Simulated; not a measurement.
Reaction (germylene loss): `[CH3][Al]([F])[O][GeH3]` → `[CH3][Al]([OH])[F]` + `[GeH2]`

Program: an electronic-structure code. Geometries: PBE0-D4/def2-TZVP. ΔE: electronic, gas phase. CCSD(T)/CBS is the MP2 limit (def2-TZVPP, def2-QZVPP) plus CCSD(T) − MP2 in def2-TZVPP, frozen cores. DFT in def2-TZVPP. For Ge outer-core shells are correlated without core-valence functions, which leaves a few kJ/mol of doubt a bond. Scalar relativity is left out up to krypton. One conformer a species, not always the lowest.

Question: Is it downhill or uphill in electronic energy at CCSD(T)/CBS, and by how much? (Estimate.)

Answer: The calculation gave: Uphill: ΔE = +2.11 eV.

Question: What do these levels give: PBE-D4, B2PLYP, r2SCAN, MP2/def2-QZVPP, SCS-MP2/def2-QZVPP, MP2/CBS(def2)? (An estimate is asked.)

Answer: The calculation gave: PBE-D4 1.99, B2PLYP 2.06, r2SCAN 2.22, MP2/def2-QZVPP 2.30, SCS-MP2/def2-QZVPP 2.22, MP2/CBS(def2) 2.27 eV.

Largest T1 diagnostic among the species: 0.012.

From PBE to PBE0 (25 % exact exchange), in def2-TZVPP and without D4, ΔE moves by +0.13 eV. The D4 term adds +0.11 eV with B3LYP and +0.06 eV with PBE0; it sums over pairs of atoms, weighted by their polarisabilities, and B3LYP, whose exchange is more repulsive, gets the larger term. In def2-TZVPP, CCSD(T) changes the Hartree–Fock value by +0.16 eV (the triples alone add +0.04 eV) and MP2 changes it by +0.32 eV.

B3LYP here is the variant with VWN-RPA as its local correlation; programs differ in this.

Wall times of runs on species here (3 to 11 atoms): PBE-D4/def2-TZVPP single point (3 runs), 0.6 to 3.2 s each on 2 to 4 threads; CCSD(T)/def2-QZVPP single point, 6.5 s on 2 threads; MP2/def2-QZVPP single point (2 runs), 9.5 to 33 s each on 2 to 4 threads; CCSD(T)/def2-TZVPP single point (3 runs), 1.2 s to 6 min each on 2 to 4 threads. The processor was Arm Neoverse V1 (where recorded). Some hosts were shared, and the program was a development build.
